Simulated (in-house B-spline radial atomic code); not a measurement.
Ionising the nobelium ion No⁴⁺ with different functionals

Computed with a B-spline radial code for spherical atoms: scalar-relativistic (spin-free X2C) Hamiltonian, Fermi nucleus of rms radius 5.89892 fm, spin-polarised at highest spin, spherical fractional occupations for the functionals, and exact exchange of hybrids averaged over the configuration. The ionisation energy is the difference of two self-consistent energies, [Rn] 5f12 → [Rn] 5f11, without Breit or QED terms; ε is the level of the shell that loses the electron (its least bound occupied spin orbital). There is no spin-orbit coupling in this Hamiltonian.

```json
{"method": "PBE0", "rung": "global hybrid", "ΔSCF (eV)": "61.56", "-ε(5f) (eV)": "55.61"}
{"method": "B3LYP", "rung": "global hybrid", "ΔSCF (eV)": "61.61", "-ε(5f) (eV)": "55.06"}
{"method": "TPSSh", "rung": "global hybrid", "ΔSCF (eV)": "?", "-ε(5f) (eV)": "?"}
{"method": "BHandHLYP", "rung": "global hybrid", "ΔSCF (eV)": "?", "-ε(5f) (eV)": "?"}
{"method": "r2SCAN0", "rung": "global hybrid", "ΔSCF (eV)": "61.49", "-ε(5f) (eV)": "55.58"}
{"method": "B97-1", "rung": "global hybrid", "ΔSCF (eV)": "61.60", "-ε(5f) (eV)": "55.15"}
{"method": "HSE06", "rung": "range-separated hybrid", "ΔSCF (eV)": "61.51", "-ε(5f) (eV)": "55.15"}
{"method": "wB97X", "rung": "range-separated hybrid", "ΔSCF (eV)": "61.39", "-ε(5f) (eV)": "57.95"}
{"method": "CAM-B3LYP", "rung": "range-separated hybrid", "ΔSCF (eV)": "61.49", "-ε(5f) (eV)": "56.97"}
{"method": "LC-wPBE", "rung": "range-separated hybrid", "ΔSCF (eV)": "61.66", "-ε(5f) (eV)": "58.17"}
```

Question: What does TPSSh give?

Answer: ΔSCF 61.68 eV, and -ε(5f) = 53.92 eV.

Question: What does BHandHLYP give?

Answer: ΔSCF 60.86 eV, and -ε(5f) = 57.96 eV.

Question: Among the functionals, which spreads more, the ΔSCF values or the orbital energies?

Answer: The orbital energies: ΔSCF values span about 0.81 eV and the orbital energies 4.25 eV; here energy differences depend much less on the functional than eigenvalues do.

Question: How do they compare with the NIST value?

Answer: NIST lists 60 eV ± 1.9 (tabulated theory, ground level to ground level). Errors run from +0.86 to +1.68 eV; all lie within about twice that uncertainty, so the table can't rank the methods.

Time and hardware: 10 timed runs behind this took 0.43 to 3.2 s of wall time each (median 0.6 s), on one thread (processor not recorded).
